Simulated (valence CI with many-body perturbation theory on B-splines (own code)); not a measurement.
E1 line list for Th⁷⁺

Level of theory: relativistic CI+MBPT: five valence electrons over a frozen Dirac-Fock core [Xe] 4f14 5d10, radial functions for each j: 9 s, 9 p, 8 d, 6 f, 3 g, 1 h, with the one-electron correlation potential Σ1 (screened to all orders), the two-electron term Σ2, the three-electron term Σ3, Breit, model QED; selected single and double excitations, second order for the rest, scaled by the run's own slope (own B-spline code, finite nucleus).

No measured spectrum was set against this ion. As an estimate, levels hold to about 250 cm⁻¹ or 0.2 % of their energy and the worst to 1 %, as in measured heavy ions of charge 2 to 7; those with d or f electrons hold less well. Core correlation moves these levels by up to 13000 cm⁻¹, and in measured spectra 5 to 20 % of such shifts remained as error; rates that hang on mixing are uncertain with them. Among the levels kept, up to 530 cm⁻¹ of a level comes from second order outside the variational space, and about a tenth of that is noise between levels of different J, which matters for small intervals.

Lines 51 to 100 of 143 in falling wavelength, among levels below 294660 cm⁻¹, chosen from the strongest by gf and those to the six lowest levels. Wavelengths and rates use the calculated energies, so an error of 400 cm⁻¹ moves a line at 114.0 nm by 0.46 % and its rate by three times that or more. Electric multipoles are in the length gauge, E1 and E2 with the static RPA response of the core. Weak lines are less certain than strong ones. Lines between different terms over intervals too small for the method are left out, as are lines whose strength nearly cancels. The highest levels of a list are the least certain.

Levels are named by their leading jj configuration (3d3/2^4 stands for four electrons in 3d with j = 3/2), which in mixed levels can hold well under half, so a name can repeat and another be missing. Letters in brackets count levels of one name in rising energy.

| λ vac (nm) | Upper | Lower | A (s⁻¹) | S (a.u.) with core polarisation | S without |
| --- | --- | --- | --- | --- | --- |
| 114.0 | (6s^2 6p1/2 6p3/2 6d5/2) J=5/2 | (5f7/2 6s^2 6p1/2 6p3/2) J=7/2 [b] | 2.32e+08 | 1.02e+00 | 1.19e+00 |
| 112.2 | (6s^2 6p1/2 6p3/2 6d3/2) J=5/2 [a] | (5f5/2 6s^2 6p1/2 6p3/2) J=5/2 [a] | 2.98e+07 | 1.25e-01 | 1.40e-01 |
| 111.5 | (6s^2 6p1/2 6p3/2 6d5/2) J=5/2 | (5f5/2 6s^2 6p1/2 6p3/2) J=5/2 [b] | 1.97e+06 | 8.09e-03 | 9.57e-03 |
| 111.5 | (6s^2 6p1/2 6p3/2 6d3/2) J=3/2 | (5f5/2 6s^2 6p1/2 6p3/2) J=5/2 [a] | 3.71e+08 | 1.02e+00 | 1.18e+00 |
| 111.4 | (6s^2 6p1/2 6p3/2 6d3/2) J=7/2 | (5f7/2 6s^2 6p1/2 6p3/2) J=7/2 [a] | 2.47e+06 | 1.35e-02 | 1.69e-02 |
| 111.2 | (6s^2 6p1/2 6p3/2 6d3/2) J=5/2 [b] | (5f5/2 6s^2 6p1/2 6p3/2) J=7/2 [b] | 3.29e+07 | 1.34e-01 | 1.58e-01 |
| 110.9 | (6s^2 6p1/2 6p3/2 6d3/2) J=7/2 | (5f7/2 6s^2 6p1/2 6p3/2) J=9/2 [a] | 3.87e+08 | 2.08e+00 | 2.40e+00 |
| 110.6 | (6s^2 6p1/2 6p3/2 6d5/2) J=7/2 | (5f7/2 6s^2 6p1/2 6p3/2) J=5/2 [a] | 1.57e+06 | 8.38e-03 | 1.03e-02 |
| 110.5 | (6s^2 6p1/2 6p3/2 6d3/2) J=5/2 [a] | (5f5/2 6s^2 6p1/2 6p3/2) J=7/2 [a] | 4.34e+08 | 1.73e+00 | 1.99e+00 |
| 110.1 | (6s^2 6p1/2 6p3/2 6d5/2) J=3/2 | (5f5/2 6s^2 6p1/2 6p3/2) J=3/2 [a] | 7.13e+06 | 1.88e-02 | 2.36e-02 |
| 109.9 | (6s^2 6p1/2^2 7s) J=1/2 | (5f5/2 6s^2 6p1/2 6p3/2) J=3/2 [a] | 2.37e+07 | 3.11e-02 | 3.51e-02 |
| 109.6 | (6s 6p1/2^2 6p3/2^2) J=5/2 | (5f5/2 6s^2 6p1/2^2) J=5/2 | 1.50e+07 | 5.85e-02 | 7.39e-02 |
| 108.7 | (6s^2 6p1/2 6p3/2 6d5/2) J=7/2 | (5f7/2 6s^2 6p1/2 6p3/2) J=9/2 [b] | 4.95e+08 | 2.51e+00 | 2.90e+00 |
| 108.6 | (6s^2 6p1/2 6p3/2 6d5/2) J=9/2 | (5f7/2 6s^2 6p1/2 6p3/2) J=11/2 | 5.65e+08 | 3.58e+00 | 4.10e+00 |
| 107.9 | (6s^2 6p1/2 6p3/2 6d5/2) J=9/2 | (5f7/2 6s^2 6p1/2 6p3/2) J=7/2 [b] | 1.33e+07 | 8.25e-02 | 1.03e-01 |
| 107.8 | (6s^2 6p1/2 6p3/2 6d5/2) J=5/2 | (5f7/2 6s^2 6p1/2 6p3/2) J=5/2 [a] | 1.72e+06 | 6.38e-03 | 7.94e-03 |
| 107.5 | (6s^2 6p1/2 6p3/2 6d3/2) J=5/2 [b] | (5f5/2 6s^2 6p1/2 6p3/2) J=3/2 [b] | 1.23e+07 | 4.53e-02 | 5.42e-02 |
| 106.2 | (6s^2 6p1/2 6p3/2 6d5/2) J=7/2 | (5f7/2 6s^2 6p1/2 6p3/2) J=7/2 [a] | 8.01e+07 | 3.79e-01 | 4.40e-01 |
| 105.7 | (6s^2 6p1/2 6p3/2 6d5/2) J=7/2 | (5f7/2 6s^2 6p1/2 6p3/2) J=9/2 [a] | 1.15e+08 | 5.38e-01 | 6.17e-01 |
| 104.7 | (6s^2 6p1/2 6p3/2 6d5/2) J=3/2 | (5f5/2 6s^2 6p1/2 6p3/2) J=5/2 [a] | 1.69e+07 | 3.84e-02 | 4.40e-02 |
| 104.7 | (6s^2 6p1/2 6p3/2 6d3/2) J=5/2 [b] | (5f7/2 6s^2 6p1/2 6p3/2) J=7/2 [b] | 6.38e+07 | 2.17e-01 | 2.55e-01 |
| 103.7 | (6s^2 6p1/2 6p3/2 6d5/2) J=5/2 | (5f7/2 6s^2 6p1/2 6p3/2) J=7/2 [a] | 1.41e+08 | 4.65e-01 | 5.31e-01 |
| 102.6 | (6s^2 6p1/2 6p3/2 6d3/2) J=5/2 [b] | (5f5/2 6s^2 6p1/2 6p3/2) J=5/2 [b] | 1.08e+08 | 3.45e-01 | 4.02e-01 |
| 102.4 | (6s^2 6p1/2 6p3/2 6d3/2) J=7/2 | (5f5/2 6s^2 6p1/2 6p3/2) J=7/2 [a] | 5.33e+07 | 2.26e-01 | 2.49e-01 |
| 100.7 | (6s^2 6p1/2 6p3/2 6d5/2) J=9/2 | (5f7/2 6s^2 6p1/2 6p3/2) J=9/2 [b] | 5.33e+07 | 2.69e-01 | 3.07e-01 |
| 99.42 | (6s^2 6p1/2 6p3/2 6d3/2) J=5/2 [b] | (5f7/2 6s^2 6p1/2 6p3/2) J=5/2 [a] | 4.48e+06 | 1.30e-02 | 1.40e-02 |
| 98.59 | (6s^2 6p1/2 6p3/2 6d5/2) J=9/2 | (5f7/2 6s^2 6p1/2 6p3/2) J=7/2 [a] | 8.92e+06 | 4.22e-02 | 5.33e-02 |
| 98.40 | (6s^2 6p1/2^2 6d5/2) J=5/2 | (5f7/2 6s^2 6p1/2^2) J=7/2 | 5.11e+08 | 1.44e+00 | 1.63e+00 |
| 98.18 | (6s^2 6p1/2 6p3/2 6d5/2) J=9/2 | (5f7/2 6s^2 6p1/2 6p3/2) J=9/2 [a] | 2.38e+07 | 1.11e-01 | 1.18e-01 |
| 98.02 | (6s^2 6p1/2 6p3/2 6d5/2) J=7/2 | (5f5/2 6s^2 6p1/2 6p3/2) J=7/2 [a] | 1.60e+06 | 5.94e-03 | 6.71e-03 |
| 97.15 | (6s^2 6p1/2 6p3/2 6d5/2) J=5/2 | (5f5/2 6s^2 6p1/2 6p3/2) J=5/2 [a] | 3.54e+07 | 9.62e-02 | 1.13e-01 |
| 95.88 | (6s^2 6p1/2 6p3/2 6d3/2) J=5/2 [b] | (5f7/2 6s^2 6p1/2 6p3/2) J=7/2 [a] | 3.53e+08 | 9.22e-01 | 1.05e+00 |
| 95.86 | (6s^2 6p1/2 6p3/2 6d5/2) J=5/2 | (5f5/2 6s^2 6p1/2 6p3/2) J=7/2 [a] | 1.26e+07 | 3.29e-02 | 3.59e-02 |
| 90.95 | (6s^2 6p1/2^2 6d5/2) J=5/2 | (5f5/2 6s^2 6p1/2^2) J=5/2 | 2.19e+07 | 4.88e-02 | 5.26e-02 |
| 90.31 | (6s^2 6p1/2^2 6d3/2) J=3/2 | (6s^2 6p1/2 6p3/2^2) J=1/2 | 2.19e+06 | 3.19e-03 | 3.43e-03 |
| 90.27 | (6s^2 6p1/2 6p3/2 6d3/2) J=5/2 [b] | (5f5/2 6s^2 6p1/2 6p3/2) J=5/2 [a] | 1.93e+07 | 4.21e-02 | 4.52e-02 |
| 89.16 | (6s^2 6p1/2 6p3/2 6d3/2) J=5/2 [b] | (5f5/2 6s^2 6p1/2 6p3/2) J=7/2 [a] | 2.85e+06 | 5.99e-03 | 6.49e-03 |
| 84.85 | (6s^2 6p1/2 6p3/2 6d5/2) J=3/2 | (6s^2 6p3/2^3) J=3/2 | 1.20e+07 | 1.45e-02 | 2.67e-02 |
| 82.28 | (6s 6p1/2^2 6p3/2^2) J=3/2 | (5f5/2 6s^2 6p1/2^2) J=5/2 | 1.23e+07 | 1.36e-02 | 1.06e-02 |
| 79.84 | (6s^2 6p1/2 6p3/2 6d5/2) J=5/2 | (6s^2 6p3/2^3) J=3/2 | 4.44e+07 | 6.70e-02 | 1.17e-01 |
| 76.66 | (6s 6p1/2^2 6p3/2^2) J=5/2 | (6s^2 6p1/2 6p3/2^2) J=5/2 | 1.19e+08 | 1.58e-01 | 2.62e-01 |
| 75.33 | (6s^2 6p1/2^2 6d3/2) J=3/2 | (6s^2 6p1/2 6p3/2^2) J=3/2 | 1.47e+06 | 1.24e-03 | 2.59e-03 |
| 75.14 | (6s^2 6p1/2 6p3/2 6d3/2) J=5/2 [b] | (6s^2 6p3/2^3) J=3/2 | 3.22e+07 | 4.05e-02 | 6.69e-02 |
| 72.05 | (6s 6p1/2^2 6p3/2^2) J=5/2 | (6s^2 6p1/2 6p3/2^2) J=3/2 | 2.35e+08 | 2.60e-01 | 4.22e-01 |
| 68.50 | (6s 6p1/2^2 6p3/2^2) J=1/2 | (6s^2 6p1/2 6p3/2^2) J=1/2 | 6.97e+08 | 2.21e-01 | 3.51e-01 |
| 68.44 | (6s^2 6p1/2 6p3/2 6d3/2) J=5/2 [a] | (5f7/2 6s^2 6p1/2^2) J=7/2 | 4.72e+05 | 4.49e-04 | 4.43e-04 |
| 68.01 | (6s 6p1/2^2 6p3/2^2) J=3/2 | (6s^2 6p1/2 6p3/2^2) J=1/2 | 4.05e+05 | 2.51e-04 | 6.23e-04 |
| 67.05 | (6s^2 6p1/2^2 6d5/2) J=5/2 | (6s^2 6p1/2 6p3/2^2) J=5/2 | 1.40e+08 | 1.25e-01 | 1.90e-01 |
| 64.75 | (6s^2 6p1/2 6p3/2 6d3/2) J=5/2 [a] | (5f5/2 6s^2 6p1/2^2) J=5/2 | 3.63e+06 | 2.92e-03 | 4.74e-03 |
| 64.51 | (6s^2 6p1/2 6p3/2 6d3/2) J=3/2 | (5f5/2 6s^2 6p1/2^2) J=5/2 | 1.31e+06 | 6.96e-04 | 7.64e-04 |

Timing: the calculation behind this took 13 min (wall time) on one thread of Intel Xeon at 2.3 GHz. The host was shared with other jobs.
